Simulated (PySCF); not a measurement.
**Question.** Write Cartesian coordinates for `C[Se](C)->[Mo](<-[C-]#[O+])(<-[C-]#[O+])(<-[C-]#[O+])(<-[C-]#[O+])<-[C-]#[O+]` (Mo(SeMe2)(CO)5) as optimised with PBE0-D3(BJ)/def2-SVP. (Singlet state.)

**Answer.** 
```
atom  x, y, z in Å
Mo1    0.610   -0.041   -1.123
Se2    0.421   -0.003    1.529
C3    -0.867   -1.391    1.965
C4    -0.733    1.507    1.930
H5    -1.766   -1.277    1.346
H6    -1.117   -1.333    3.033
H7    -0.389   -2.355    1.747
H8    -1.642    1.459    1.316
H9    -0.982    1.501    3.000
H10   -0.170    2.417    1.686
C11    0.757   -0.074   -3.102
O12    0.835   -0.094   -4.248
C13    2.651   -0.096   -0.967
O14    3.793   -0.123   -0.906
C15   -1.418    0.023   -1.250
O16   -2.563    0.063   -1.302
C17    0.667    1.997   -1.159
O18    0.695    3.143   -1.188
C19    0.556   -2.081   -1.104
O20    0.523   -3.226   -1.102
```

Any rigid rotation of these coordinates is as good. Atoms count from 1 in this order. Of the pairs four or more bonds apart, H5···C15 is among the closest relative to their van der Waals radii: 2.92 Å, 101 % of the sum of Bondi's values. Se2 (selenium bonded to 2 C and Mo) is pyramidal (angles 105.1°, 105.0° and 96.6°, sum 306.8°, 0.94 Å off the plane of its three neighbours). The C–Mo distances run from 1.985 Å (Mo1–C11) to 2.048 Å (Mo1–C13), a spread of 0.063 Å. Mo1 (molybdenum bonded to 5 C and Se) is octahedral (the three widest angles are 179.7°, 179.5° and 179.2°, the others run from 89.5° to 90.7°).

Bonds between heavy atoms (Å): Mo1–Se2 2.659, Mo1–C11 1.985, Mo1–C13 2.048, Mo1–C15 2.032, Mo1–C17 2.040, Mo1–C19 2.041, Se2–C3 1.943, Se2–C4 1.943, C11–O12 1.149, C13–O14 1.144, C15–O16 1.147, C17–O18 1.146, C19–O20 1.146.

Computed, not measured: PBE0-D3(BJ)/def2-SVP geometry optimisation, gas phase, def2 core potentials past Kr (PySCF 2.14.0).

No frequency check.

Hardware: AMD EPYC 9B45, 2 threads, no GPU (shared host). Cost: 2.9 min wall, 7.1 min CPU, 2.2 GiB resident at most. This is the geometry optimisation.
